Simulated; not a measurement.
Program: an electronic-structure code. Geometries: PBE0-D4/def2-TZVP. ΔE: electronic, gas phase. CCSD(T)/CBS is the MP2 limit (def2-TZVPP, def2-QZVPP) plus CCSD(T) − MP2 in def2-TZVPP, frozen cores. This one scheme is used for every species. Functionals use def2-TZVPP. B3LYP here is the variant with VWN-RPA as its local correlation; programs differ in this. For Br outer-core shells are correlated without core-valence functions, which leaves a few kJ/mol of doubt a bond. Scalar relativity is left out up to krypton. One conformer a species, not always the lowest.

`[SiH3][CH2][AlH][Br]` + H–F → `[F][AlH][CH2][SiH3]` + HBr  (ligand exchange at the Al–Br bond)

CCSD(T)/CBS gives -16.5 kJ/mol.

Q: Another level gave -16.0 kJ/mol. Which?
A. B3LYP/def2-TZVPP
B. B2PLYP/def2-TZVPP
C. r2SCAN/def2-TZVPP
D. MP2/def2-TZVPP

A: D. MP2/def2-TZVPP -16.0, B2PLYP -27.0, r2SCAN -22.6, B3LYP -31.5 kJ/mol.

Largest T1 diagnostic among the species: 0.012.

The D4 term adds +6.0 kJ/mol with B3LYP and +3.4 kJ/mol with PBE0; it sums over pairs of atoms, weighted by their polarisabilities, and B3LYP, whose exchange is more repulsive, gets the larger term. From PBE to PBE0 (25 % exact exchange), in def2-TZVPP and without D4, ΔE moves by +5.6 kJ/mol.

CCSD(T)/CBS has its own doubt, a few kJ/mol and more with outer-core shells, so smaller differences from it don't rank the levels.

Wall-clock times of runs on species here (2 to 10 atoms): PBE0-D4/def2-TZVPP single point (4 runs), 0.15 to 3.9 s each; CCSD(T)/def2-TZVPP single point (4 runs), 0.25 s to 2.7 min each. They ran on 2 to 4 threads of AMD EPYC 7R13 or Arm Neoverse V1 (where recorded). Some hosts were shared, and the program was a development build.
